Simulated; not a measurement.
Q: The nobelium ion No+, [Rn] 5f14 7s1. All-electron calculation, non-relativistic Kohn-Sham, LDA (Slater exchange, Perdew-Wang correlation), spin-polarised, spherical densities, point nucleus. Program: a radial shooting solver on a logarithmic mesh with Libxc functionals. Every spin shell is full or empty, so the densities are truly spherical. Functionals are evaluated on that one density, not self-consistently. Rank these exchange functionals by their error against the exact value of the orbitals, and give that value: LDA, PBE, PBEsol, PW91, EV93, APBE, SCAN, r2SCAN, MS2, TASK, MVS.

A: Exact: -511.515 hartree. From best to worst, with 100 (|E| - |E exact|)/|E exact| (equal figures are ties): SCAN +0.02, MVS +0.05, PW91 +0.08, r2SCAN -0.21, APBE +0.24, PBE -0.29, EV93 -0.53, MS2 -0.64, PBEsol -1.58, TASK -1.62, LDA -3.35.

Time and hardware: the calculation behind this took 0.5 s of wall time on one thread (processor not recorded).
